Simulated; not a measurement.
Reactions of CH9PSi2 (`[SiH3]C[SiH2]P`).

Computed with an electronic-structure code on PBE0-D4/def2-TZVP structures; ΔE is electronic, products minus reactants. CBS: MP2 limit from def2 TZ/QZ plus the TZ coupled-cluster correction, frozen cores. This one scheme is used for every species, atoms too. For atomizations the MP2-based limit and the directly extrapolated one differ by several kJ/mol either way, and by 10 to 25 for some Ge, Se and Sn compounds, so smaller differences from it don't rank the levels. Functionals use def2-TZVPP. B3LYP here is the variant with VWN-RPA as its local correlation; programs differ in this. No spin–orbit coupling; open shells (•) take unrestricted orbitals. Spin–orbit coupling would lower the free atoms: a little for C, Si. For Ge outer-core shells are correlated without core-valence functions, so the limit isn't a true one: a few kJ/mol of doubt a bond, and 10 to 20 or more in all where bonds break to atoms. Scalar relativity is left out up to krypton. Each species was taken in one conformer, which may not be the lowest.

```json
{"reaction": "`[SiH3]C[SiH2]P` + `C#N` → `N#C[SiH2]P` + `C[SiH3]`", "HF/CBS(def2) (kJ/mol)": "-47", "B3LYP-D4 (kJ/mol)": "-38", "CCSD(T)/CBS(def2) (kJ/mol)": "-33"}
{"reaction": "`[SiH3]C[SiH2]P` + H₂ → `[SiH3]P` + `C[SiH3]`", "HF/CBS(def2) (kJ/mol)": "-44", "B3LYP-D4 (kJ/mol)": "-18", "CCSD(T)/CBS(def2) (kJ/mol)": "-13"}
{"reaction": "`[SiH3]C[SiH2]P` → C• + 9 H• + P• + 2 Si•", "HF/CBS(def2) (kJ/mol)": "3072", "B3LYP-D4 (kJ/mol)": "4083", "CCSD(T)/CBS(def2) (kJ/mol)": "4075"}
{"reaction": "`[SiH3]C[SiH2]P` + H₂ → `C[SiH2]P` + SiH₄", "HF/CBS(def2) (kJ/mol)": "-44", "B3LYP-D4 (kJ/mol)": "-20", "CCSD(T)/CBS(def2) (kJ/mol)": "-16"}
{"reaction": "`[SiH3]C[SiH2]P` + `OCF` → `FCOC[SiH3]` + `[SiH3]P`", "HF/CBS(def2) (kJ/mol)": "99", "B3LYP-D4 (kJ/mol)": "101", "CCSD(T)/CBS(def2) (kJ/mol)": "111"}
{"reaction": "`[SiH3]C[SiH2]P` + HCl → `P[SiH2]Cl` + `C[SiH3]`", "HF/CBS(def2) (kJ/mol)": "-106", "B3LYP-D4 (kJ/mol)": "-91", "CCSD(T)/CBS(def2) (kJ/mol)": "-88"}
{"reaction": "`[SiH3]C[SiH2]P` + `C[NH][GeH2][CH3]` → `[CH3][GeH2][SiH2]P` + `CNC[SiH3]`", "HF/CBS(def2) (kJ/mol)": "74", "B3LYP-D4 (kJ/mol)": "61", "CCSD(T)/CBS(def2) (kJ/mol)": "69"}
{"reaction": "`[SiH3]C[SiH2]P` + `N=CF` → `F/C=N/[SiH3]` + `C[SiH2]P`", "HF/CBS(def2) (kJ/mol)": "-58", "B3LYP-D4 (kJ/mol)": "-47", "CCSD(T)/CBS(def2) (kJ/mol)": "-42"}
{"reaction": "`[SiH3]C[SiH2]P` → `C[SiH2]P` + `[SiH2]`", "HF/CBS(def2) (kJ/mol)": "217", "B3LYP-D4 (kJ/mol)": "234", "CCSD(T)/CBS(def2) (kJ/mol)": "240"}
{"reaction": "`[SiH3]C[SiH2]P` + NH₃ → `N[SiH2]C[SiH3]` + PH₃", "HF/CBS(def2) (kJ/mol)": "-44", "B3LYP-D4 (kJ/mol)": "-26", "CCSD(T)/CBS(def2) (kJ/mol)": "-24"}
```

Largest T1 diagnostic: 0.014, for `N#C[SiH2]P`.

Wall-clock times of runs on species here (2 to 13 atoms): PBE0-D4/def2-TZVPP single point (21 runs), 0.05 to 23 s each; B3LYP-D4/def2-TZVPP single point (21 runs), 0.1 to 34 s each; CCSD(T)/def2-TZVPP single point (21 runs), 0.1 s to 13 min each; PBE0-D4/def2-TZVP relaxation (21 runs), 0.15 s to 2 min each; PBE0-D4/def2-TZVP vibrational analysis (19 runs), 0.15 s to 3.3 min each. They ran on 2 to 4 threads of various AMD EPYC and Arm Neoverse processors (where recorded). Some hosts were shared with other jobs. The program was a development build.
